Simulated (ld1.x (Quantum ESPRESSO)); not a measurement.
# cerium (Ce): PAW pseudisation with LDA (PZ), scalar-relativistic reference atom.

| Item | Value |
| --- | --- |
| Element | cerium (Ce) |
| Generator | ld1.x (Quantum ESPRESSO) 7.5 |
| Type | PAW |
| Functional | LDA (PZ) |
| Relativity | scalar-relativistic |
| Frozen core | [Kr] 4d10 4f1 |
| Valence charge | 11 |
| Reference configuration | 5s2 5p6 5d1 6s1.75 6p0.25 |
| Partial waves | 5s (bound): rcut 2.00, rcutus 2.45 bohr; 6s (bound): rcut 2.00, rcutus 2.45 bohr; 5p (bound): rcut 2.85, rcutus 3.40 bohr; 6p (bound): rcut 2.85, rcutus 3.40 bohr; 5d (bound): rcut 3.30, rcutus 4.15 bohr; 5d channel at 0.2 Ry: rcut 3.30, rcutus 4.15 bohr |
| Local potential | all-electron potential smoothed inside 2.75 bohr (lloc = -1) |
| Core correction | a·sin(br)/r model core, default radius (ld1.x builds one for every PAW set, though the input has nlcc=.false.) |
| Augmentation charge | PSQ, radius 1.65 bohr |

All-electron outer shells of the reference configuration (LDA (PZ), scalar-relativistic, ld1.x):

```tsv
shell	level (eV)	outermost node (bohr)	outermost maximum (bohr)
4d	-110.73	0.31	0.66
5s	-41.02	0.75	1.37
5p	-23.59	0.81	1.53
4f	-5.90	–	0.71
6s	-4.06	1.81	3.68
5d	-3.42	0.92	2.18
6p	-1.56	2.15	4.84
```

(1) Does this generation succeed?

## Answers

(1) No. ld1.x (Quantum ESPRESSO) 7.5 stopped with "new_paw_hamiltonian: negative rho": the spherical valence density built from the smooth waves and the augmentation charge turned negative at some radius.

The run behind this lasted 0.72 s of wall time on one thread (processor not recorded).
